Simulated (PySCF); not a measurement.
Isomers of C5H11N2PSi, mass 158.043 u with the commonest isotopes. Computed with PBE0/pcSseg-1 in PySCF (dipole) on a GFN2-xTB geometry, gas phase. One conformer each, none proved a minimum here; rigid rotors.

Question: Order these by radius of gyration √(Σ m r²/M), smallest first.
A. `[CH3:1][C@@H:2]1[C@H:3]([C:4]#[N:5])[CH2:6][N:7]1[SiH2:8][PH2:9]` with C6–N7–Si8–P9 178°, N7–Si8–P9–H -168° and -75°, C1–C2–C3–C4 7°, C2–C3–C6–N7 -8°, C3–C6–N7–Si8 165°, C1–C2–N7–C6 110°
B. `[N:1]#[C:2][C@@H:3]1[CH2:4][CH2:5][Si@H:6]([PH2:7])[NH:8][CH2:9]1` with C5–Si6–P7–H 80° and 173°, C2–C3–C4–C5 167°, C3–C4–C5–Si6 57°, C4–C5–Si6–P7 78°, C5–Si6–N8–C9 42°
C. `[CH3:1][NH:2][P:3]1(=[N:4][SiH3:5])[CH:6]=[CH:7][CH:8]=[CH:9]1` with C1–N2–P3–N4 -169°

Answer: C (2.154 Å), B (2.393 Å), A (2.465 Å).

Question: Order these by dipole moment, smallest first.
A. `[N:1]#[C:2][C@@H:3]1[CH2:4][CH2:5][Si@H:6]([PH2:7])[NH:8][CH2:9]1` with C5–Si6–P7–H 80° and 173°, C2–C3–C4–C5 167°, C3–C4–C5–Si6 57°, C4–C5–Si6–P7 78°, C5–Si6–N8–C9 42°
B. `[CH3:1][C@@H:2]1[C@H:3]([C:4]#[N:5])[CH2:6][N:7]1[SiH2:8][PH2:9]` with C6–N7–Si8–P9 178°, N7–Si8–P9–H -168° and -75°, C1–C2–C3–C4 7°, C2–C3–C6–N7 -8°, C3–C6–N7–Si8 165°, C1–C2–N7–C6 110°
C. `[N:1]#[C:2][C@@H:3]1[CH2:4][CH2:5][C@@H:6]1[NH:7][SiH2:8][PH2:9]` with C5–C6–N7–Si8 112°, C6–N7–Si8–P9 17°, N7–Si8–P9–H 77° and 170°, C2–C3–C4–C5 -102°, C3–C4–C5–C6 -13°, C4–C5–C6–N7 134°, C2–C3–C6–C5 102°
D. `[CH3:1]/[CH:2]=[C:3](/[C:4]#[N:5])[CH2:6][NH:7][SiH2:8][PH2:9]` with C2–C3–C6–N7 102°, C3–C6–N7–Si8 85°, C6–N7–Si8–P9 35°, N7–Si8–P9–H -97° and 169°

Answer: C (2.93 D), B (3.62 D), A (4.37 D), D (4.54 D).

Question: Order these by rotational constant A, smallest first.
A. `[CH3:1][NH:2][P:3]1(=[N:4][SiH3:5])[CH:6]=[CH:7][CH:8]=[CH:9]1` with C1–N2–P3–N4 -169°
B. `[N:1]#[C:2][C@H:3]1[CH2:4][CH2:5][N:6]([SiH2:7][PH2:8])[CH2:9]1` with C5–N6–Si7–P8 -39°, N6–Si7–P8–H 68° and -25°, C2–C3–C4–C5 120°, C3–C4–C5–N6 -25°, C4–C5–N6–Si7 -105°, C5–N6–C9–C3 -40°
C. `[N:1]#[C:2][C@@H:3]1[CH2:4][CH2:5][C@@H:6]1[NH:7][SiH2:8][PH2:9]` with C5–C6–N7–Si8 112°, C6–N7–Si8–P9 17°, N7–Si8–P9–H 77° and 170°, C2–C3–C4–C5 -102°, C3–C4–C5–C6 -13°, C4–C5–C6–N7 134°, C2–C3–C6–C5 102°
D. `[N:1]#[C:2][C@@H:3]1[CH2:4][CH2:5][Si@H:6]([PH2:7])[NH:8][CH2:9]1` with C5–Si6–P7–H 80° and 173°, C2–C3–C4–C5 167°, C3–C4–C5–Si6 57°, C4–C5–Si6–P7 78°, C5–Si6–N8–C9 42°
E. `[CH3:1]/[CH:2]=[C:3](/[C:4]#[N:5])[CH2:6][NH:7][SiH2:8][PH2:9]` with C2–C3–C6–N7 102°, C3–C6–N7–Si8 85°, C6–N7–Si8–P9 35°, N7–Si8–P9–H -97° and 169°
F. `[CH3:1][C@@H:2]1[C@H:3]([C:4]#[N:5])[CH2:6][N:7]1[SiH2:8][PH2:9]` with C6–N7–Si8–P9 178°, N7–Si8–P9–H -168° and -75°, C1–C2–C3–C4 7°, C2–C3–C6–N7 -8°, C3–C6–N7–Si8 165°, C1–C2–N7–C6 110°

Answer: A (1663 MHz), E (1898 MHz), C (1979 MHz), B (2094 MHz), D (2268 MHz), F (2721 MHz).

| SMILES | point group | Ia (u·Å²) | Ib (u·Å²) | Ic (u·Å²) | κ | μa (D) | μb (D) | μc (D) |
| --- | --- | --- | --- | --- | --- | --- | --- | --- |
| N#C[C@@H]1CC[Si@H](P)NC1 | C1 | 222.80 | 784.25 | 802.25 | -0.98 | 3.77 | 0.73 | 2.09 |
| C[C@@H]1[C@H](C#N)CN1[SiH2]P | C1 | 185.77 | 819.34 | 915.09 | -0.94 | 2.66 | 1.56 | 1.89 |
| C/C=C(/C#N)CN[SiH2]P | C1 | 266.31 | 760.48 | 883.60 | -0.86 | 3.42 | 2.98 | 0.16 |
| N#C[C@H]1CCN([SiH2]P)C1 | C1 | 241.40 | 743.04 | 818.81 | -0.91 | 0.29 | 4.30 | 0.76 |
| N#C[C@@H]1CC[C@@H]1N[SiH2]P | C1 | 255.38 | 793.98 | 902.08 | -0.89 | 1.50 | 2.52 | 0.02 |
| CNP1(=N[SiH3])C=CC=C1 | C1 | 303.98 | 501.48 | 660.95 | -0.46 | 4.14 | 1.54 | 0.60 |

Timing: 6 timed runs behind this (PBE0/pcSseg-1 NMR shielding; inputs of 20 atoms) needed 50 to 85 s of wall time each (median 84 s), on one thread of Arm Neoverse N1 or Arm Neoverse V1. The hosts were shared with other jobs, which can slow a run.
